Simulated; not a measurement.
Task: Species: Cf88+. Configuration: [Ne]. All-electron calculation, scalar-relativistic Kohn-Sham, PBEsol, spin-polarised, spherical densities, finite nucleus; Fermi nuclear charge, rms radius 5.84 fm (estimated from 0.836 A^(1/3) + 0.57 fm). Program: a radial shooting solver on a logarithmic mesh with Libxc functionals. Some entries of the table are withheld. Estimate them.

| orbital | occ. | eigenvalue (eV) | <r> (bohr) |
|---|---|---|---|
| 1s | 2 | (1) | 0.01239 |
| 2s | 2 | (2) | (3) |
| 2p | 6 | (4) | 0.04849 |
| 3s | 0 | -14413.12 | (5) |
| 3p | 0 | (6) | 0.1267 |

Result: 
(1) 1s eigenvalue (eV): -145031.5
(2) 2s eigenvalue (eV): -35022.41
(3) 2s <r> (bohr): 0.05136
(4) 2p eigenvalue (eV): -30157.34
(5) 3s <r> (bohr): 0.1245
(6) 3p eigenvalue (eV): -13009.45

Timing: the calculation behind this needed 0.08 s of wall time on one thread (processor not recorded).
